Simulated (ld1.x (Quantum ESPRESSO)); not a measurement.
**Pseudopotential generation for antimony: TM, PBE, fully relativistic.**

ld1.x (Quantum ESPRESSO) 7.5 input, shortened:

```
&input
   title='Sb', zed=51., rel=2, dft='PBE', iswitch=3,
   config='[Kr] 4d10 5s2 5p3 5d-2', rel_dist='average'
 /
 &inputp
   pseudotype=2, tm=.true., lloc=1,
   nlcc=.true., rcore=1.65
 /
3
5S  1  0   2.00   0.00  1.65  1.65  0.0
5D  3  2  -2.00   0.15  1.65  1.65  0.0
5P  2  1   3.00   0.00  1.80  1.80  0.0
 &test
   configts(1)='5s2 5p3'
 /
```

Open shells are filled in proportion to 2j + 1 (rel_dist='average').

All-electron outer shells of the reference configuration (PBE, scalar-relativistic, ld1.x):

| shell | level (eV) | outermost node (bohr) | outermost maximum (bohr) |
| --- | --- | --- | --- |
| 4p | -101.79 | 0.39 | 0.76 |
| 4d | -33.51 | 0.38 | 0.84 |
| 5s | -12.83 | 0.95 | 1.90 |
| 5p | -4.83 | 1.04 | 2.35 |

(1) Estimate the cutoffs (Ry, on a coarse ladder) from which the occupation-weighted sum of valence levels, in a spherical-Bessel basis at the reference potential, stays within 10 and 1 mRy of its value at 400 Ry.

(2) What does a ghost test show?

(3) Which valence shell sets the plane-wave cutoff?

(4) Tests: 5s2 5p2; 5s2 5p1; 5s2 5p0; 5s1 5p4; 5s1 5p3; 5s2 5p3.3; 5s0 5p5. Which has the largest error in its energy relative to the reference configuration, and how large is it?

Answers

(1) 35 Ry and 70 Ry.

(2) Ghost states, extra bound levels that the all-electron valence spectrum of the same l lacks: s at -90.9 eV, d3/2 at -25.6 eV, d5/2 at -25.2 eV. A true bound ghost makes a file unfit for plane-wave use.

(3) 5s: its level needs 55 Ry to come within 1 mRy, against 35 Ry for 5p.

(4) 5s0 5p5, with -89 meV (all-electron minus pseudo) on +16.38 eV.

Run time: the calculation behind this took 1.7 s of wall time on one thread (processor not recorded).
